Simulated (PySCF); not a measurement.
Electron correlation in Ga⁺ (gallium, charge +1)

[Ar] 3d9 4s2 4p1, one real determinant (an excited configuration). All numbers are calculated (PySCF 2.14, no relativity, point nucleus, in def2-TZVPPD (7s5p5d1f, 54 functions)). Frozen: [Ne]; 20 electrons correlated.

```tsv
level	correlation energy (mhartree)
CCSD	-245.08
(T)	-11.80
CCSD(T)	-256.88
```

Diagnostics: T1 = 0.0083, D1 = 0.0307, largest double amplitude 0.168.

Task: Is a single reference adequate?

Result: Not fully. The real determinant used has ⟨L²⟩ near 8 against 12 for a pure F term, so it mixes terms. A double-excitation amplitude exceeds 0.15, a sign of near-degeneracy.

The reference is one real determinant that mixes LS terms of this configuration.

This basis was not built for core-valence correlation, so the inner-shell part is incomplete.
